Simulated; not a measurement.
Kinetic energies: the exact non-interacting value of the Kohn-Sham orbitals and orbital-free approximations, as 100 (|E| - |E exact|)/|E exact|, negative where the magnitude is too small. Species: Eu [Xe] 4f7 6s2; Lu+ [Xe] 4f14 6s2; N4+ [He] 2s1; Cs+ [Xe]; Am+ [Rn] 5f7 7s1. All-electron calculation, non-relativistic Kohn-Sham, exchange-only PBE, spin-polarised, spherical densities, point nucleus. Program: a radial shooting solver on a logarithmic mesh with Libxc functionals. Every spin shell is full or empty, so the densities are truly spherical. Functionals are evaluated on that one density, not self-consistently.

| functional | Eu | Lu+ | N4+ | Cs+ | Am+ |
|---|---|---|---|---|---|
| exact (hartree) | 10422.9 | 13851.2 | 48.2643 | 7552.97 | 27694.2 |
| Thomas-Fermi | -5.02 | -4.86 | -9.94 | -5.17 | -4.35 |
| TF + vW | +33.48 | +32.04 | +84.19 | +35.11 | +29.06 |
| TF + vW/9 | -0.74 | -0.76 | +0.52 | -0.69 | -0.64 |
| LC94 | -0.01 | -0.05 | +0.33 | +0.05 | +0.04 |
| APBEK | +0.03 | -0.01 | +0.28 | +0.09 | +0.06 |
| Pearson | -0.93 | -0.93 | -3.97 | -0.91 | -0.77 |
| PG1 | +13.66 | +12.95 | +48.29 | +14.49 | +11.62 |
| DePristo-Kress | -0.20 | -0.25 | -0.12 | -0.13 | -0.19 |
| Ernzerhof | -0.50 | -0.54 | +3.30 | -0.43 | -0.45 |

Run times: 5 timed runs behind this needed 0.06 to 0.31 s of wall time each (median 0.25 s), on one thread of Arm Neoverse V2. The hosts were shared with other jobs, which can slow a run.
